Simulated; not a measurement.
Reactions of `O[SiH2][SiH2]CF`.

Gas-phase electronic energies from the program, PBE0-D4/def2-TZVP geometries. CCSD(T)/CBS adds triple-zeta CCSD(T) − MP2 to the extrapolated MP2 energy (def2 sets, frozen cores). This one scheme is used for every species. DFT in def2-TZVPP. Triplets are unrestricted, without spin–orbit coupling. One conformer a species, not always the lowest.

```json
{"reaction": "`O[SiH2][SiH2]CF` → `[CH]F` + `O[SiH2][SiH3]`", "r2SCAN-D4 (eV)": "4.10", "HF/CBS(def2) (eV)": "3.37", "ωB97X-V (eV)": "3.93", "B2PLYP (eV)": "3.87"}
{"reaction": "`O[SiH2][SiH2]CF` → `C[SiH](F)[SiH2]O`", "r2SCAN-D4 (eV)": "-2.52", "HF/CBS(def2) (eV)": "-2.57", "ωB97X-V (eV)": "-2.47", "B2PLYP (eV)": "-2.54"}
{"reaction": "`O[SiH2][SiH2]CF` + H₂S → `FC[SiH2]S` + `O[SiH3]`", "r2SCAN-D4 (eV)": "-0.68", "HF/CBS(def2) (eV)": "-0.81", "ωB97X-V (eV)": "-0.68", "B2PLYP (eV)": "-0.73"}
{"reaction": "`O[SiH2][SiH2]CF` → `[CH2]` (triplet) + `O[SiH2][SiH2]F`", "r2SCAN-D4 (eV)": "2.32", "HF/CBS(def2) (eV)": "0.85", "ωB97X-V (eV)": "2.66", "B2PLYP (eV)": "2.38"}
{"reaction": "`O[SiH2][SiH2]CF` + H₂O → `OC[SiH2][SiH2]O` + H–F", "r2SCAN-D4 (eV)": "0.05", "HF/CBS(def2) (eV)": "0.09", "ωB97X-V (eV)": "0.04", "B2PLYP (eV)": "0.03"}
{"reaction": "`O[SiH2][SiH2]CF` + `N[SiH2]N` → `N[SiH2]N[SiH2]O` + `FC[SiH3]`", "r2SCAN-D4 (eV)": "-0.83", "HF/CBS(def2) (eV)": "-1.05", "ωB97X-V (eV)": "-0.87", "B2PLYP (eV)": "-0.92"}
{"reaction": "`O[SiH2][SiH2]CF` + `C=N` → `C=N[SiH2][SiH2]O` + `CF`", "r2SCAN-D4 (eV)": "-0.61", "HF/CBS(def2) (eV)": "-0.67", "ωB97X-V (eV)": "-0.58", "B2PLYP (eV)": "-0.63"}
{"reaction": "`O[SiH2][SiH2]CF` → `FC[SiH2]O[SiH3]`", "r2SCAN-D4 (eV)": "-1.17", "HF/CBS(def2) (eV)": "-1.56", "ωB97X-V (eV)": "-1.22", "B2PLYP (eV)": "-1.29"}
{"reaction": "`O[SiH2][SiH2]CF` + H₂S → `O[SiH2][SiH2]S` + `CF`", "r2SCAN-D4 (eV)": "-0.88", "HF/CBS(def2) (eV)": "-0.85", "ωB97X-V (eV)": "-0.83", "B2PLYP (eV)": "-0.85"}
{"reaction": "`O[SiH2][SiH2]CF` + `C#C[SiH2]O` → `O[SiH2]C#C[SiH2]O` + `FC[SiH3]`", "r2SCAN-D4 (eV)": "-0.52", "HF/CBS(def2) (eV)": "-0.69", "ωB97X-V (eV)": "-0.50", "B2PLYP (eV)": "-0.59"}
```

(1) Give the CCSD(T)/CBS values in the same order. (Estimate.)

Largest T1 diagnostic: 0.018, for `[CH]F`.

Answers

(1) The calculation gave: 3.88, -2.57, -0.71, 2.45, -0.02, -0.91, -0.60, -1.25, -0.87, -0.54 eV.

Wall times of runs on species here (2 to 13 atoms): PBE0-D4/def2-TZVPP single point (22 runs), 0.15 to 9.1 s each on 2 to 4 threads; r2SCAN-D4/def2-TZVPP single point (22 runs), 0.45 to 12 s each on 2 to 4 threads; wB97X-V/def2-TZVPP single point (22 runs), 0.4 to 20 s each on 2 to 4 threads; CCSD(T)/def2-TZVPP single point (22 runs), 0.25 s to 7.3 min each on 2 to 4 threads, plus one NVIDIA H100 GPU for 3 of the runs; PBE0-D4/def2-TZVP relaxation (22 runs), 0.6 s to 1.8 min each on 2 to 4 threads; PBE0-D4/def2-TZVP vibrational analysis (18 runs), 0.8 s to 11 min each on 2 to 4 threads. They ran on various AMD EPYC and Arm Neoverse processors (where recorded). Some hosts and some GPUs were shared, and the program was a development build.
